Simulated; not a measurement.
def2 core potentials replace the inner electrons of In.

Species: As19In19H44 rod of 8 cages (charge 0, multiplicity 1).

Calculation: the program with PBE-D3(BJ)/def2-SVP. No frequencies were computed at this level.

Input:
```yaml
crystal:
  periodic: [false, false, false]
  atoms:
    - { symbol: In, position_ang: [-2.234322, 0.768812, -0.729531] }
    - { symbol: As, position_ang: [-3.792186, -0.784388, 0.759623] }
    - { symbol: As, position_ang: [-0.768089, -0.735008, -2.217505] }
    - { symbol: As, position_ang: [-0.742392, 2.271447, 0.778818] }
    - { symbol: In, position_ang: [-5.312506, -2.252349, -0.715682] }
    - { symbol: In, position_ang: [-2.261981, -2.248029, -3.779996] }
    - { symbol: In, position_ang: [-2.277718, -2.246581, 2.282279] }
    - { symbol: In, position_ang: [0.794472, -2.27598, -0.71744] }
    - { symbol: In, position_ang: [0.739878, 0.768586, -3.753026] }
    - { symbol: In, position_ang: [0.751868, 0.778503, 2.283658] }
    - { symbol: In, position_ang: [0.762466, 3.811587, -0.728219] }
    - { symbol: As, position_ang: [-3.814162, -3.789781, -2.209934] }
    - { symbol: As, position_ang: [-0.725278, -3.80068, 0.772089] }
    - { symbol: As, position_ang: [-0.703906, -0.767981, 3.781074] }
    - { symbol: As, position_ang: [2.281447, -0.720295, 0.768116] }
    - { symbol: As, position_ang: [2.275799, 2.318826, -2.241282] }
    - { symbol: In, position_ang: [-2.276082, -5.297724, -0.708236] }
    - { symbol: In, position_ang: [3.795352, 0.750594, -0.7396] }
    - { symbol: As, position_ang: [-6.827176, -3.793164, 0.786193] }
    - { symbol: As, position_ang: [-3.799848, -3.758916, 3.8389] }
    - { symbol: As, position_ang: [2.255963, 2.296478, 3.83993] }
    - { symbol: As, position_ang: [2.246399, 5.329315, 0.777789] }
    - { symbol: In, position_ang: [-5.294663, -5.279495, -3.775125] }
    - { symbol: In, position_ang: [-5.288103, -5.25935, 2.302188] }
    - { symbol: In, position_ang: [3.729612, 3.774846, -3.772649] }
    - { symbol: In, position_ang: [3.76518, 3.792529, 2.263688] }
    - { symbol: As, position_ang: [-3.812055, -6.80625, 0.777657] }
    - { symbol: As, position_ang: [5.344572, 2.28873, 0.742346] }
    - { symbol: In, position_ang: [-8.30503, -5.294135, -0.738567] }
    - { symbol: In, position_ang: [3.777018, 6.810642, -0.745411] }
    - { symbol: As, position_ang: [-6.81471, -6.842411, -2.271812] }
    - { symbol: As, position_ang: [5.297351, 5.338187, -2.265752] }
    - { symbol: In, position_ang: [-5.242606, -8.345905, -0.750399] }
    - { symbol: In, position_ang: [6.837148, 3.812708, -0.71761] }
    - { symbol: As, position_ang: [5.346357, 5.326247, 3.817938] }
    - { symbol: As, position_ang: [5.269432, 8.32426, 0.769633] }
    - { symbol: In, position_ang: [6.821874, 6.812817, 2.251031] }
    - { symbol: As, position_ang: [8.332264, 5.262933, 0.774727] }
    - { symbol: H, position_ang: [-3.309493, 1.797626, -1.781139] }
    - { symbol: H, position_ang: [-4.666368, 0.16684, 1.659379] }
    - { symbol: H, position_ang: [-1.63299, 3.184944, 1.659119] }
    - { symbol: H, position_ang: [-6.325091, -1.256314, -1.767397] }
    - { symbol: H, position_ang: [-1.293619, -3.25921, -4.812844] }
    - { symbol: H, position_ang: [-3.316692, -1.244427, -4.756854] }
    - { symbol: H, position_ang: [1.801146, -3.288793, -1.747117] }
    - { symbol: H, position_ang: [1.764955, -0.274085, -4.759266] }
    - { symbol: H, position_ang: [-0.279143, 1.758667, -4.791888] }
    - { symbol: H, position_ang: [-0.224964, 4.784887, -1.723333] }
    - { symbol: H, position_ang: [0.146274, -4.67566, 1.646927] }
    - { symbol: H, position_ang: [-1.624578, 0.145337, 4.685292] }
    - { symbol: H, position_ang: [0.095922, -1.649182, 4.726189] }
    - { symbol: H, position_ang: [3.124846, -1.638874, 1.64629] }
    - { symbol: H, position_ang: [-1.280955, -6.320217, -1.756266] }
    - { symbol: H, position_ang: [4.789352, -0.273965, -1.774239] }
    - { symbol: H, position_ang: [-7.681553, -2.896399, 1.669003] }
    - { symbol: H, position_ang: [-4.660886, -2.881472, 4.709175] }
    - { symbol: H, position_ang: [-2.913124, -4.68312, 4.718423] }
    - { symbol: H, position_ang: [1.387025, 3.149357, 4.719079] }
    - { symbol: H, position_ang: [3.162533, 1.375698, 4.695962] }
    - { symbol: H, position_ang: [1.34125, 6.202591, 1.680015] }
    - { symbol: H, position_ang: [-4.287933, -6.322066, -4.785568] }
    - { symbol: H, position_ang: [-6.326624, -4.274308, -4.820703] }
    - { symbol: H, position_ang: [-6.337674, -6.358839, 3.282807] }
    - { symbol: H, position_ang: [4.822766, 2.753339, -4.77928] }
    - { symbol: H, position_ang: [2.750639, 4.833168, -4.801772] }
    - { symbol: H, position_ang: [-2.885116, -7.705489, 1.653406] }
    - { symbol: H, position_ang: [6.153854, 1.372426, 1.665744] }
    - { symbol: H, position_ang: [-9.377491, -4.2468, -1.763439] }
    - { symbol: H, position_ang: [-9.334793, -6.326237, 0.322527] }
    - { symbol: H, position_ang: [2.764142, 7.827825, -1.762113] }
    - { symbol: H, position_ang: [-7.678095, -7.729929, -3.1347] }
    - { symbol: H, position_ang: [6.170532, 6.161932, -3.146583] }
    - { symbol: H, position_ang: [-4.246848, -9.325906, -1.755657] }
    - { symbol: H, position_ang: [-6.318973, -9.35589, 0.286024] }
    - { symbol: H, position_ang: [7.829136, 2.773765, -1.74296] }
    - { symbol: H, position_ang: [4.417158, 6.20443, 4.71636] }
    - { symbol: H, position_ang: [6.220961, 4.459126, 4.657171] }
    - { symbol: H, position_ang: [4.415737, 9.248804, 1.666586] }
    - { symbol: H, position_ang: [6.188563, 9.194544, -0.121103] }
    - { symbol: H, position_ang: [7.848548, 7.82319, 3.31003] }
    - { symbol: H, position_ang: [9.208903, 4.414452, 1.659634] }
    - { symbol: H, position_ang: [9.245952, 6.227044, -0.105682] }
basis:
  gaussian: { orbitals: def2-svp }
hamiltonian:
  xc: pbe
  dispersion: d3bj
relax:
  max_steps: 150
  f_tol: 0.02
scf:
  lower_state_search: "off"
```

Output:

```
[...]
15453 factors; their error is unknown
mean field evaluation 64: about -1254710.0326 eV, gradient 1.3e-6 eV
mean field -1254710.03257338 eV, -46109.7432240657 hartree, gradient 1.3e-6 eV, S^2 0.000000; 0 other end points of the search recorded, 0 dependent functions left out
reference -1254710.03278409 eV, -46109.7432318091 hartree; 535, 535 occupied and 787, 787 virtual orbitals, 15453 factors
relax step   8: F+E_penalty+E_count = -1254716.28913158 eV  Δ(F+E_penalty+E_count) = -2.630e-3 eV  max|allowed force component| = 1.207e-2 eV/Å  Δτ_max = 0.0242 Å  (22 SCF iters, accepted)
these checks for a lower state are left out or cut short: stability, starts, cluster_reference, orbital_swaps, neighbouring_geometries, increment
15453 factors; their error is unknown
mean field -1254710.04015864 eV, -46109.7435028189 hartree, gradient 1.4e-6 eV, S^2 0.000000; 0 other end points of the search recorded, 0 dependent functions left out
reference -1254710.04036946 eV, -46109.7435105663 hartree; 535, 535 occupied and 787, 787 virtual orbitals, 15453 factors
relax step   9: F+E_penalty+E_count = -1254716.29246418 eV  Δ(F+E_penalty+E_count) = -3.333e-3 eV  max|allowed force component| = 2.487e-2 eV/Å  Δτ_max = 0.0517 Å  (22 SCF iters, accepted)
these checks for a lower state are left out or cut short: stability, starts, cluster_reference, orbital_swaps, neighbouring_geometries, increment
15453 factors; their error is unknown
mean field -1254710.04246597 eV, -46109.7435876115 hartree, gradient 1.4e-6 eV, S^2 0.000000; 0 other end points of the search recorded, 0 dependent functions left out
reference -1254710.04267695 eV, -46109.7435953652 hartree; 535, 535 occupied and 787, 787 virtual orbitals, 15453 factors
relax step  10: F+E_penalty+E_count = -1254716.29512000 eV  Δ(F+E_penalty+E_count) = -2.656e-3 eV  max|allowed force component| = 2.149e-2 eV/Å  Δτ_max = 0.0647 Å  (22 SCF iters, accepted)
these checks for a lower state are left out or cut short: stability, starts, cluster_reference, orbital_swaps, neighbouring_geometries, increment
15453 factors; their error is unknown
mean field -1254710.04492622 eV, -46109.7436780242 hartree, gradient 1.4e-6 eV, S^2 0.000000; 0 other end points of the search recorded, 0 dependent functions left out
reference -1254710.04513714 eV, -46109.7436857755 hartree; 535, 535 occupied and 787, 787 virtual orbitals, 15453 factors
relax step  11: F+E_penalty+E_count = -1254716.29698654 eV  Δ(F+E_penalty+E_count) = -1.867e-3 eV  max|allowed force component| = 2.169e-2 eV/Å  Δτ_max = 0.0681 Å  (22 SCF iters, accepted)
these checks for a lower state are left out or cut short: stability, starts, cluster_reference, orbital_swaps, neighbouring_geometries, increment
15453 factors; their error is unknown
mean field -1254710.04268610 eV, -46109.7435957013 hartree, gradient 1.3e-6 eV, S^2 0.000000; 0 other end points of the search recorded, 0 dependent functions left out
reference -1254710.04289704 eV, -46109.7436034533 hartree; 535, 535 occupied and 787, 787 virtual orbitals, 15453 factors
relax step  12: F+E_penalty+E_count = -1254716.29810827 eV  Δ(F+E_penalty+E_count) = -1.122e-3 eV  max|allowed force component| = 1.873e-2 eV/Å  Δτ_max = 0.0278 Å  (22 SCF iters, accepted)
these checks for a lower state are left out or cut short: stability, starts, cluster_reference, orbital_swaps, neighbouring_geometries, increment
15453 factors; their error is unknown
mean field evaluation 96: about -1254710.0319 eV, gradient 2.3e-1 eV
mean field -1254710.03207795 eV, -46109.7432058591 hartree, gradient 1.4e-6 eV, S^2 0.000000; 0 other end points of the search recorded, 0 dependent functions left out
reference -1254710.03228883 eV, -46109.7432136087 hartree; 535, 535 occupied and 787, 787 virtual orbitals, 15453 factors
relax step  13: F+E_penalty+E_count = -1254716.29497212 eV  Δ(F+E_penalty+E_count) = +3.136e-3 eV  max|allowed force component| = 5.813e-2 eV/Å  Δτ_max = 0.0581 Å  (22 SCF iters, rejected (line search))
these checks for a lower state are left out or cut short: stability, starts, cluster_reference, orbital_swaps, neighbouring_geometries, increment
15453 factors; their error is unknown
mean field -1254710.04013341 eV, -46109.7435018915 hartree, gradient 1.3e-6 eV, S^2 0.000000; 0 other end points of the search recorded, 0 dependent functions left out
reference -1254710.04034431 eV, -46109.7435096422 hartree; 535, 535 occupied and 787, 787 virtual orbitals, 15453 factors
relax step  14: F+E_penalty+E_count = -1254716.29880223 eV  Δ(F+E_penalty+E_count) = -6.940e-4 eV  max|allowed force component| = 2.087e-2 eV/Å  Δτ_max = 0.0285 Å  (22 SCF iters, accepted)
these checks for a lower state are left out or cut short: stability, starts, cluster_reference, orbital_swaps, neighbouring_geometries, increment
15453 factors; their error is unknown
mean field -1254710.04056744 eV, -46109.7435178418 hartree, gradient 1.3e-6 eV, S^2 0.000000; 0 other end points of the search recorded, 0 dependent functions left out
reference -1254710.04077832 eV, -46109.7435255915 hartree; 535, 535 occupied and 787, 787 virtual orbitals, 15453 factors
relax step  15: F+E_penalty+E_count = -1254716.29922523 eV  Δ(F+E_penalty+E_count) = -4.230e-4 eV  max|allowed force component| = 1.013e-2 eV/Å  Δτ_max = 0.0164 Å  (23 SCF iters, accepted)
Total energy: -1254716.29943611 eV, -46109.9735270233 hartree
Atom 0 at    -2.450906     0.709950    -1.048163 Å, force    -0.003187     0.001342    -0.002641 eV/Å
Atom 1 at    -3.904734    -0.864368     0.558132 Å, force     0.000107     0.001682    -0.006223 eV/Å
Atom 2 at    -0.791132    -0.784628    -2.403563 Å, force    -0.002241    -0.002759     0.002309 eV/Å
Atom 3 at    -0.753815     2.273484     0.530447 Å, force    -0.003296     0.000224     0.003456 eV/Å
Atom 4 at    -5.635989    -2.498771    -0.900607 Å, force    -0.002341    -0.003229    -0.006108 eV/Å
Atom 5 at    -2.436598    -2.412497    -3.964917 Å, force    -0.000365    -0.001685    -0.002906 eV/Å
Atom 6 at    -2.426237    -2.417755     2.035079 Å, force     0.003697    -0.000154     0.008891 eV/Å
Atom 7 at     0.703454    -2.445379    -1.049316 Å, force     0.002121    -0.000907    -0.002901 eV/Å
Atom 8 at     0.726200     0.726961    -4.029122 Å, force    -0.002261    -0.001453     0.000620 eV/Å
Atom 9 at     0.755538     0.758282     2.017909 Å, force     0.000978     0.005882     0.005392 eV/Å
Atom 10 at     0.715162     3.874315    -1.033326 Å, force    -0.000955    -0.000742    -0.001633 eV/Å
Atom 11 at    -3.917673    -3.912342    -2.282293 Å, force     0.000252     0.000710     0.008048 eV/Å
Atom 12 at    -0.870063    -3.895860     0.559434 Å, force     0.001499    -0.000603    -0.000582 eV/Å
Atom 13 at    -0.785591    -0.779824     3.560716 Å, force    -0.000621    -0.006211    -0.004550 eV/Å
Atom 14 at     2.269739    -0.748135     0.527469 Å, force     0.002390    -0.005665     0.001992 eV/Å
Atom 15 at     2.344846     2.353576    -2.397896 Å, force     0.000661     0.003492     0.000557 eV/Å
Atom 16 at    -2.498465    -5.628046    -0.902847 Å, force    -0.003431    -0.003066    -0.006310 eV/Å
Atom 17 at     3.868138     0.724495    -1.035893 Å, force    -0.000823    -0.001143    -0.000502 eV/Å
Atom 18 at    -6.996838    -4.069519     0.776129 Å, force     0.005376     0.004593     0.000144 eV/Å
Atom 19 at    -3.901777    -3.900218     3.660912 Å, force    -0.003564    -0.000329     0.004179 eV/Å
Atom 20 at     2.351634     2.353490     3.596776 Å, force    -0.002305     0.001906    -0.001005 eV/Å
Atom 21 at     2.379437     5.397840     0.634740 Å, force     0.002375    -0.004010    -0.003192 eV/Å
Atom 22 at    -5.506304    -5.503394    -3.870906 Å, force     0.000933     0.001219     0.002762 eV/Å
Atom 23 at    -5.684221    -5.688551     2.381259 Å, force    -0.002495    -0.001051     0.003000 eV/Å
Atom 24 at     3.826223     3.838167    -4.062081 Å, force    -0.000074    -0.000809     0.002392 eV/Å
Atom 25 at     3.943993     3.951222     2.151595 Å, force    -0.002886    -0.003927     0.007666 eV/Å
Atom 26 at    -4.065252    -6.995735     0.771994 Å, force     0.003658     0.007447    -0.001652 eV/Å
Atom 27 at     5.390820     2.389915     0.631402 Å, force    -0.001898     0.001441    -0.002587 eV/Å
Atom 28 at    -8.826018    -5.628696    -0.615672 Å, force     0.003425    -0.000650     0.000926 eV/Å
Atom 29 at     3.879538     7.052080    -0.818445 Å, force     0.001465     0.010134    -0.005963 eV/Å
Atom 30 at    -6.888334    -6.888429    -1.988660 Å, force    -0.003375    -0.003314    -0.007266 eV/Å
Atom 31 at     5.357249     5.370574    -2.212788 Å, force    -0.002647    -0.005173     0.005480 eV/Å
Atom 32 at    -5.623191    -8.825508    -0.619875 Å, force    -0.000455     0.002072    -0.000642 eV/Å
Atom 33 at     7.042186     3.892400    -0.822880 Å, force     0.007169     0.000132    -0.006849 eV/Å
Atom 34 at     5.465516     5.471342     3.819659 Å, force     0.004512    -0.002365     0.004941 eV/Å
Atom 35 at     5.527867     8.338922     1.042360 Å, force     0.002257     0.002945    -0.000314 eV/Å
Atom 36 at     7.240353     7.246104     2.789076 Å, force    -0.001982    -0.000254    -0.003547 eV/Å
Atom 37 at     8.331989     5.534117     1.041061 Å, force     0.002693    -0.001309     0.003687 eV/Å
Atom 38 at    -3.406035     1.942787    -1.827914 Å, force     0.000570    -0.000652     0.000605 eV/Å
Atom 39 at    -4.595629     0.041789     1.586023 Å, force     0.000852     0.001108     0.000924 eV/Å
Atom 40 at    -1.465805     3.174487     1.548349 Å, force     0.000830    -0.000322    -0.001309 eV/Å
Atom 41 at    -6.665540    -1.327346    -1.683373 Å, force     0.003205     0.000390     0.001877 eV/Å
Atom 42 at    -1.274436    -3.460108    -4.734793 Å, force     0.001532    -0.000277     0.000065 eV/Å
Atom 43 at    -3.494979    -1.239043    -4.702856 Å, force    -0.000058     0.001444     0.000292 eV/Å
Atom 44 at     1.934998    -3.401540    -1.829716 Å, force    -0.000373     0.000420     0.000316 eV/Å
Atom 45 at     1.948170    -0.277935    -4.761512 Å, force     0.000311     0.001388    -0.000002 eV/Å
Atom 46 at    -0.274709     1.943935    -4.774899 Å, force     0.001378     0.000029     0.000087 eV/Å
Atom 47 at    -0.205858     5.144331    -1.791539 Å, force     0.002192    -0.002246     0.000156 eV/Å
Atom 48 at     0.036140    -4.587114     1.587320 Å, force    -0.001210     0.002547    -0.001349 eV/Å
Atom 49 at    -1.492860     0.132159     4.563155 Å, force    -0.000945     0.003219     0.001404 eV/Å
Atom 50 at     0.124791    -1.490114     4.562857 Å, force     0.000409     0.001151    -0.001524 eV/Å
Atom 51 at     3.172155    -1.459872     1.544447 Å, force    -0.001240     0.000956    -0.002854 eV/Å
Atom 52 at    -1.324503    -6.652830    -1.688097 Å, force     0.000490     0.002995     0.001533 eV/Å
Atom 53 at     5.138010    -0.195192    -1.795705 Å, force    -0.001312     0.001713    -0.000046 eV/Å
Atom 54 at    -7.733950    -3.123038     1.730084 Å, force     0.002023    -0.003475    -0.000130 eV/Å
Atom 55 at    -4.505461    -2.893896     4.645076 Å, force     0.002157    -0.003853    -0.003978 eV/Å
Atom 56 at    -2.891547    -4.499596     4.643418 Å, force    -0.001823     0.000563    -0.001365 eV/Å
Atom 57 at     1.590308     3.210534     4.607185 Å, force     0.000361    -0.001122    -0.001260 eV/Å
Atom 58 at     3.212498     1.590110     4.602019 Å, force     0.001395    -0.001146     0.001505 eV/Å
Atom 59 at     1.642214     6.292183     1.639255 Å, force     0.003133     0.000355    -0.001215 eV/Å
Atom 60 at    -4.402694    -6.606793    -4.653882 Å, force     0.000722    -0.003189    -0.000594 eV/Å
Atom 61 at    -6.611413    -4.401147    -4.653436 Å, force    -0.003259     0.000555    -0.000760 eV/Å
Atom 62 at    -6.445666    -6.453594     3.747658 Å, force     0.001586     0.001750     0.000811 eV/Å
Atom 63 at     5.106278     2.889449    -4.758531 Å, force     0.002763    -0.001346    -0.001100 eV/Å
Atom 64 at     2.875662     5.116774    -4.758627 Å, force    -0.001445     0.002546    -0.000531 eV/Å
Atom 65 at    -3.116440    -7.732270     1.723827 Å, force    -0.001537     0.000879     0.001174 eV/Å
Atom 66 at     6.287686     1.653055     1.634051 Å, force    -0.000751     0.003519    -0.001274 eV/Å
Atom 67 at    -9.693785    -4.489203    -1.611407 Å, force    -0.000739    -0.000717    -0.001275 eV/Å
Atom 68 at    -9.515053    -6.663485     0.612247 Å, force    -0.002680    -0.000522     0.001640 eV/Å
Atom 69 at     3.094875     8.405183    -1.575467 Å, force     0.000094    -0.001327     0.001728 eV/Å
Atom 70 at    -7.763763    -7.764373    -2.895948 Å, force     0.002257     0.002174     0.003140 eV/Å
Atom 71 at     6.307461     6.321619    -2.951632 Å, force    -0.004536    -0.002999     0.006391 eV/Å
Atom 72 at    -4.483342    -9.689643    -1.618558 Å, force    -0.001521    -0.000375    -0.000541 eV/Å
Atom 73 at    -6.654677    -9.518309     0.608690 Å, force    -0.000596    -0.002708     0.001695 eV/Å
Atom 74 at     8.393820     3.109035    -1.583812 Å, force    -0.001118     0.000026     0.001675 eV/Å
Atom 75 at     4.566227     6.183960     4.827326 Å, force     0.000272     0.000324    -0.000004 eV/Å
Atom 76 at     6.181340     4.569999     4.823610 Å, force    -0.003059     0.002130    -0.002631 eV/Å
Atom 77 at     4.738027     9.374112     1.844574 Å, force     0.000623    -0.002869    -0.000115 eV/Å
Atom 78 at     6.403018     9.355458     0.307926 Å, force    -0.001928     0.000451     0.000082 eV/Å
Atom 79 at     8.170840     8.175837     3.913742 Å, force    -0.000308    -0.000384     0.000113 eV/Å
Atom 80 at     9.360328     4.737510     1.845722 Å, force    -0.004657     0.002196    -0.002370 eV/Å
Atom 81 at     9.355388     6.404989     0.311380 Å, force     0.001572     0.000294    -0.000050 eV/Å
Dipole moment:     5.655641     5.655557     4.746228 e Å
Checks for a lower state left out: stability, starts, cluster_reference, orbital_swaps, neighbouring_geometries, increment
```

Cost: about 4 core-hours (a rough figure).
